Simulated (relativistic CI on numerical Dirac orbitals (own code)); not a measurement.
# Line list: Forbidden lines, Rg LXXVII

Computed by Dirac-Coulomb-Breit CI, separate exchange-only KLI orbitals for each configuration, model QED (radiative potential, 1s self-energy scaled to tabulated hydrogen-like ionisation energies up to Z = 110 and extrapolated), unscaled Slater integrals (own radial code, finite nucleus).

Configuration list (outside the closed core [Ar] 3d10): 4s2 4p5, 4s2 4p4 4d, 4s 4p6, 4s2 4p4 4f, 4s 4p5 4d, 4s 4p5 4f, 4s2 4p3 4d 4f, 4s 4p4 4d2, 4p6 4d, 4p6 4f, 4s2 4p4 5s, 4s 4p4 4f2, 4s2 4p3 4f 5s, 4p5 4d 4f, 4s2 4p4 5p, 4s 4p4 4d 5s, 4p6 5s, 4s2 4p4 5d, 4s 4p5 5s, 4s2 4p4 5f, 4s2 4p4 5g, 4s 4p5 5p, 4s2 4p4 6s, 4p5 4f 5s, 4s 4p5 5d, 4s2 4p4 6p, 4s 4p4 5s2, 4s2 4p3 4d2, 4s2 4p2 4d3, 4s2 4p2 4d2 4f, 4s 4p3 4d3, 4s 4p3 4d2 4f, 4s2 4p2 4d2 5s, 4p5 4d2, 4p4 4d3, 4p4 4d2 4f, 4p4 4d2 5s, 4s2 4p3 5s2, 4s2 4p2 4d 5s2, 4s2 4p2 4f 5s2, 4s 4p3 4d 5s2, 4s 4p3 4f 5s2, 4p5 4d 5s, 4p4 4d 4f 5s, 4p4 4d 5s2. Double excitations out of closed p, d and f shells are left out; levels of such configurations are missing from the list, as are those of other unlisted configurations, and high levels can miss mixing partners. These lack a partner that the ground configuration has and come out too high: 4s2 4p4 5p, 4s2 4p4 5d, 4s 4p5 5s, 4s2 4p4 5f, 4s2 4p4 5g.

```
λ vac (nm)                       Lower                        Upper  Type   A (s⁻¹)        gf  Branching (%)
    1.3899       4s2 4p4 4d 2F_7/2 [7]      4s2 4p4 4d 2F_5/2 [150]    M1  3.42e+09  5.95e-04            4.6
    1.3971         4s2 4p5 2P°_3/2 [1]         4s2 4p5 2P°_1/2 [45]    E2  2.65e+09  1.55e-04            3.0
    1.3971         4s2 4p5 2P°_3/2 [1]         4s2 4p5 2P°_1/2 [45]    M1  5.41e+09  3.17e-04            6.2
    1.4008       4s2 4p4 4d 2F_7/2 [5]       4s2 4p4 4d 2G_7/2 [97]    E2  1.07e+09  2.51e-04            3.1
    1.4008       4s2 4p4 4d 2F_7/2 [5]       4s2 4p4 4d 2G_7/2 [97]    M1  2.30e+09  5.41e-04            6.6
    1.4073       4s2 4p4 4d 2F_7/2 [7]      4s2 4p4 4d 4D_7/2 [141]    M1  1.65e+09  3.92e-04            2.5
    1.4086       4s2 4p4 4d 4D_5/2 [3]       4s2 4p4 4d 4F_3/2 [95]    M1  3.73e+09  4.44e-04            2.7
    1.4097       4s2 4p4 4d 4F_9/2 [8]      4s2 4p4 4d 4D_7/2 [141]    M1  2.16e+09  5.14e-04            3.2
    1.4300      4s2 4p4 4d 2D_5/2 [10]      4s2 4p4 4d 2F_5/2 [150]    M1  2.05e+09  3.77e-04            2.8
    1.4765      4s2 4p4 4d 2D_5/2 [12]      4s2 4p4 4d 4D_7/2 [141]    M1  1.50e+09  3.92e-04            2.3
    4.1640         4s2 4p5 2P°_3/2 [1]        4s2 4p4 4d 2F_7/2 [5]    M2  2.36e+01  4.91e-11           16.7
    4.1640         4s2 4p5 2P°_3/2 [1]        4s2 4p4 4d 2F_7/2 [5]    E3  1.01e+02  2.10e-10           71.5
    8.0493       4s2 4p4 4d 4D_5/2 [3]        4s2 4p4 4d 2F_7/2 [7]    M1  1.60e+07  1.25e-04           74.6
    8.0575       4s2 4p4 4d 2F_7/2 [5]        4s2 4p4 4d 4F_9/2 [8]    M1  2.06e+07  2.00e-04           99.7
    8.1383       4s2 4p4 4d 2F_7/2 [5]        4s2 4p4 4d 2F_7/2 [7]    M1  4.97e+06  3.95e-05           23.1
    8.9555  4s2 4p3 4d 4f 4I_13/2 [86]  4s2 4p3 4d 4f 4I_15/2 [126]    M1  2.06e+07  3.96e-04           96.9
    736.67       4s2 4p4 4d 4D_5/2 [3]        4s2 4p4 4d 2F_7/2 [5]    M1  1.68e+01  1.09e-06           11.8
```

Terms are leading LS components. Brackets give the number of a level in order of energy, since labels repeat. The list gives strong lines, with weight on those to low levels, among the lowest 400 of 9425 levels, so that lines to higher ones, which can be the strongest, are missing. Levels whose partners in the same complex of configurations lie outside the list can be far off, and so can their lines. Rates are taken at the computed energies, electric ones in the length gauge.

At this charge energies of transitions that change n are usually good to better than 1 %, and those within a shell (Δn = 0) to a few per cent.

LS names give the leading component of a level, which can be under half, so a name can repeat, a term be missing and a line seem to break the LS rules.

Timing: the calculation behind this needed 17 s on one thread of Arm Neoverse V2. The host was shared with other jobs.
